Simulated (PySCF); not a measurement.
17O chemical shifts

How the numbers were obtained: geometry from GFN2-xTB, GIAO PBE0/pcSseg-1 shieldings, in PySCF 2.14 (non-relativistic, equivalent nuclei averaged, no solvent model, a single conformation).

Shieldings were converted by a linear fit to measured shifts: 17O (scatter 10.7 ppm rms, 12.2 ppm with the 3 outliers that the fit left out vs liquid water, solution or neat liquid). Occasional misses reach two or three times the rms, and more in compound classes unlike the fitted ones.

(1) Give the 17O shifts of `C[P@@](=O)(O)CC(F)(F)F`, `C/C(=N\[SiH3])[C@H](C)OC=O`, `CC(C)O[SiH3]`, `C[P@@](=O)(CO)C(F)(F)F`.

(2) Match the shifts 327.7, 164.3, 28.6 ppm to `C=C[P@](C)(=O)C(=C)C`, `CS(C)(=O)=O`, `NC(=O)C1=C[SiH2]C1([SiH3])[SiH3]`.

## Answers

(1) 
```
                                                       compound                environment  δ (ppm)
  [CH3:1][P@@:2](=[O:3])([OH:4])[CH2:5][C:6]([F:7])([F:8])[F:9]             O3: P=O oxygen    104.5
  [CH3:1][P@@:2](=[O:3])([OH:4])[CH2:5][C:6]([F:7])([F:8])[F:9]  O4: oxygen bonded to P, H     70.7
[CH3:1]/[C:2](=[N:3]\[SiH3:4])[C@H:5]([CH3:6])[O:7][CH:8]=[O:9]  O9: ester carbonyl oxygen    360.9
[CH3:1]/[C:2](=[N:3]\[SiH3:4])[C@H:5]([CH3:6])[O:7][CH:8]=[O:9]    O7: ester alkoxy oxygen    175.0
                                                   CC(C)O[SiH3]     oxygen bonded to C, Si      1.6
  [CH3:1][P@@:2](=[O:3])([CH2:4][OH:5])[C:6]([F:7])([F:8])[F:9]             O3: P=O oxygen     30.9
  [CH3:1][P@@:2](=[O:3])([CH2:4][OH:5])[C:6]([F:7])([F:8])[F:9]         O5: alcohol oxygen    -48.0
```

(2) 327.7: NC(=O)C1=C[SiH2]C1([SiH3])[SiH3] (amide-type carbonyl oxygen); 164.3: CS(C)(=O)=O (S=O oxygen); 28.6: C=C[P@](C)(=O)C(=C)C (P=O oxygen).

In solution the two oxygens of a carboxylic acid give one averaged line by proton exchange, and hydrogen bonding shields acid and N–H amide carbonyl oxygens by tens of ppm; neither is in these numbers.

Run times: 7 timed runs behind this (PBE0/pcSseg-1 NMR shielding; inputs of 11 to 20 atoms) took 8.3 to 95 s of wall time each (median 59 s), on one thread of Arm Neoverse V1 or Arm Neoverse V2 (where recorded). Some hosts were shared with other jobs.
